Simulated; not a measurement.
`BC[SiH](N)F` + HCl → `BC[SiH](F)Cl` + NH₃  (ligand exchange at the Si–N bond)

Computed with an electronic-structure code on PBE0-D4/def2-TZVP structures; ΔE is electronic, products minus reactants. CCSD(T)/CBS adds triple-zeta CCSD(T) − MP2 to the extrapolated MP2 energy (def2 sets, frozen cores). This one scheme is used for every species. Functionals use def2-TZVPP. Each species was taken in one conformer, which may not be the lowest.

```
             level  ΔE (kJ/mol)  difference from CCSD(T)/CBS
        r2SCANh-D4        -39.1                         -1.9
      CAM-B3LYP-D4        -31.8                          5.4
            r2SCAN        -39.4                         -2.2
              PBE0        -38.7                         -1.5
RPA@PBE/def2-TZVPP        -32.8                          4.4
      MP2/def2-SVP        -32.7                          4.5
     CCSD/def2-SVP        -31.0                          6.2
SCS-MP2/def2-TZVPP        -36.0                          1.2
SCS-MP2/def2-QZVPP        -37.6                         -0.4
    CCSD/CBS(def2)        -36.3                          0.9
       CCSD(T)/CBS        -37.2                            0
```

Largest T1 diagnostic among the species: 0.011.

Leaving LDA and LC-ωPBE aside and taking each functional with its dispersion term where it has one, the values, not all of them listed here, spread over 9.1 kJ/mol, from B97M-V to CAM-B3LYP-D4. LDA lies +8.9 kJ/mol from PBE without D4. At CCSD(T), def2-SVP lies +5.8 kJ/mol from the extrapolated value and def2-TZVPP +3.0 kJ/mol.

CCSD(T)/CBS has its own doubt, a few kJ/mol and more with outer-core shells, so smaller differences from it don't rank the levels.

Wall times of runs on species here (2 to 12 atoms): PBE0-D4/def2-TZVPP single point (4 runs), 0.2 to 3.4 s each on 2 to 4 threads; B3LYP-D4/def2-TZVPP single point (4 runs), 0.25 to 5.5 s each on 2 to 4 threads; CCSD(T)/def2-QZVPP single point (2 runs), 0.95 to 10 s each on 2 threads; PBE0-D4/def2-TZVP vibrational analysis (4 runs), 1.5 s to 1.8 min each on 2 to 4 threads. They ran on various AMD EPYC, Arm Neoverse and Intel Xeon processors (where recorded). Some hosts were shared, so the times are rough. The program was a development build.
